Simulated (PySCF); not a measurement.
PySCF input:

```python
from pyscf import gto, scf, dft

mol = gto.M(
    atom='''
    C    -0.76398450   -0.64348765   -0.34542853
    C     0.63138382   -0.30599936   -0.15763658
    F     1.13636842    0.94468953   -0.62699763
    F     1.43050014   -1.20605568   -0.82546072
    F     1.06125501   -0.30098246    1.14364416
    Cl   -1.81573471    0.66788390    0.42400421
    H    -0.99001814   -0.59596649   -1.41035346
    ''',
    basis='def2-tzvpd',
    charge=-1,
    spin=0,
    verbose=4,
)

mf = dft.RKS(mol, xc='tpssh').density_fit(auxbasis='def2-universal-jkfit')
mf.grids.level = 3
mf.conv_tol = 1e-9
mf.max_cycle = 100
mf.max_memory = 1500
mf.kernel()
if not mf.converged:
    mf = mf.newton()
    mf.kernel(mf.make_rdm1())
mf.analyze()
```

Task: Which total energy does the run end on?

Result: -836.73922 Eh (TPSSh/def2-TZVPD).
